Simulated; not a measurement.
Born–Oppenheimer molecular dynamics of ClH3Sn (5 atoms, charge 0, multiplicity 1). It starts at the highest image of a converged band, a first-order saddle point between two minima.

Method: RKS revPBE-D4/def2-mTZVP.

| Quantity | Value |
| --- | --- |
| ensemble | NVE (velocity Verlet) |
| time step | 0.5 fs |
| steps asked | 200 |
| starting velocities drawn for | 300 K |
| seed | 11770 |

Frames 1 fs apart, positions in Å, forces in eV/Å.

Velocities at 35 fs (Å/ps):

```
Sn -2.31 0.03 -0.27
H 50.05 1.86 26.79
Cl 5.36 -0.11 -0.05
H 13.41 7.27 5.28
H 19.59 -8.86 1.87
```

```xyz
5
Properties=species:S:1:pos:R:3:forces:R:3 time_fs=35 energy_less_start_eV=-0.176 T=754
Sn -0.421 -0.002 0.398 -0.26 0.34 -1.28
H 2.087 0.005 1.900 0.63 0.00 -1.48
Cl 2.495 0.005 0.586 -0.32 -0.05 1.56
H -0.207 1.170 -1.065 -0.08 -0.03 0.77
H -0.463 -1.116 -1.050 0.03 -0.27 0.43
5
Properties=species:S:1:pos:R:3:forces:R:3 time_fs=36 energy_less_start_eV=-0.188 T=786
Sn -0.423 -0.002 0.397 -0.21 0.33 -1.26
H 2.140 0.007 1.919 0.60 0.00 -1.62
Cl 2.501 0.005 0.586 -0.32 -0.05 1.69
H -0.194 1.177 -1.056 -0.10 -0.05 0.75
H -0.444 -1.126 -1.046 0.03 -0.23 0.43
5
Properties=species:S:1:pos:R:3:forces:R:3 time_fs=37 energy_less_start_eV=-0.231 T=896
Sn -0.425 -0.002 0.397 -0.17 0.29 -1.19
H 2.199 0.009 1.923 0.49 0.00 -1.48
Cl 2.506 0.004 0.586 -0.24 -0.04 1.54
H -0.182 1.184 -1.039 -0.10 -0.05 0.70
H -0.424 -1.138 -1.038 0.02 -0.20 0.42
5
Properties=species:S:1:pos:R:3:forces:R:3 time_fs=38 energy_less_start_eV=-0.292 T=1053
Sn -0.428 -0.002 0.396 -0.13 0.24 -1.06
H 2.262 0.011 1.914 0.33 0.00 -1.04
Cl 2.511 0.004 0.587 -0.12 -0.04 1.10
H -0.171 1.190 -1.016 -0.10 -0.03 0.61
H -0.404 -1.153 -1.026 0.02 -0.17 0.39
5
Properties=species:S:1:pos:R:3:forces:R:3 time_fs=39 energy_less_start_eV=-0.347 T=1193
Sn -0.430 -0.002 0.396 -0.11 0.17 -0.89
H 2.329 0.012 1.894 0.16 0.00 -0.32
Cl 2.516 0.004 0.589 0.02 -0.04 0.36
H -0.161 1.196 -0.988 -0.09 0.01 0.49
H -0.383 -1.168 -1.010 0.01 -0.14 0.36
5
Properties=species:S:1:pos:R:3:forces:R:3 time_fs=40 energy_less_start_eV=-0.374 T=1262
Sn -0.432 -0.002 0.395 -0.10 0.08 -0.68
H 2.397 0.014 1.872 0.03 0.00 0.58
Cl 2.521 0.004 0.590 0.12 -0.04 -0.55
H -0.151 1.202 -0.954 -0.07 0.07 0.34
H -0.363 -1.186 -0.991 0.02 -0.11 0.30
5
Properties=species:S:1:pos:R:3:forces:R:3 time_fs=41 energy_less_start_eV=-0.376 T=1270
Sn -0.435 -0.001 0.394 -0.11 -0.02 -0.43
H 2.465 0.016 1.855 0.00 0.01 1.35
Cl 2.526 0.004 0.592 0.14 -0.04 -1.33
H -0.143 1.209 -0.918 -0.04 0.14 0.17
H -0.342 -1.204 -0.969 0.02 -0.09 0.24
5
Properties=species:S:1:pos:R:3:forces:R:3 time_fs=42 energy_less_start_eV=-0.381 T=1284
Sn -0.437 -0.001 0.394 -0.13 -0.14 -0.17
H 2.534 0.018 1.850 0.03 0.01 1.60
Cl 2.531 0.004 0.592 0.08 -0.04 -1.59
H -0.134 1.217 -0.879 0.00 0.23 -0.01
H -0.321 -1.223 -0.944 0.02 -0.06 0.18
5
Properties=species:S:1:pos:R:3:forces:R:3 time_fs=43 energy_less_start_eV=-0.403 T=1340
Sn -0.440 -0.001 0.393 -0.16 -0.25 0.09
H 2.603 0.020 1.861 0.06 0.01 1.18
Cl 2.537 0.004 0.593 0.03 -0.04 -1.19
H -0.126 1.227 -0.841 0.04 0.32 -0.19
H -0.300 -1.243 -0.918 0.03 -0.04 0.11
5
Properties=species:S:1:pos:R:3:forces:R:3 time_fs=44 energy_less_start_eV=-0.421 T=1385
Sn -0.442 -0.001 0.392 -0.20 -0.35 0.33
H 2.672 0.022 1.882 0.01 0.00 0.33
Cl 2.542 0.003 0.593 0.07 -0.02 -0.36
H -0.117 1.240 -0.805 0.08 0.39 -0.34
H -0.279 -1.263 -0.891 0.04 -0.01 0.04
5
Properties=species:S:1:pos:R:3:forces:R:3 time_fs=45 energy_less_start_eV=-0.411 T=1358
Sn -0.445 -0.001 0.391 -0.23 -0.41 0.51
H 2.741 0.024 1.907 -0.13 -0.02 -0.55
Cl 2.547 0.003 0.593 0.19 -0.01 0.51
H -0.107 1.257 -0.772 0.11 0.41 -0.45
H -0.257 -1.283 -0.863 0.06 0.02 -0.03
5
Properties=species:S:1:pos:R:3:forces:R:3 time_fs=46 energy_less_start_eV=-0.376 T=1269
Sn -0.447 -0.001 0.391 -0.24 -0.42 0.63
H 2.809 0.026 1.926 -0.30 -0.03 -1.21
Cl 2.553 0.003 0.593 0.34 0.01 1.17
H -0.097 1.278 -0.743 0.13 0.39 -0.50
H -0.235 -1.303 -0.836 0.07 0.06 -0.09
```

Of the whole run (100 fs, mean temperature of the second half 782 K): The conserved energy stayed within 0.13 meV per atom of its start (net change -0.077 meV per atom), so the integration is sound. The kinetic energy rose, since the run started high on the potential surface and went downhill. It ends in pieces (ClH + H2Sn), so much of that is their flight and rotation, not heat. A run of 0.1 ps of so small a system gives no equilibrium averages. The orbitals stay closed-shell, which can raise the energy where a bond breaks towards radicals; this wasn't checked here.

The run took 3.8 min on 1 thread of Arm Neoverse V2, on a shared host, peak memory 0.11 GiB.
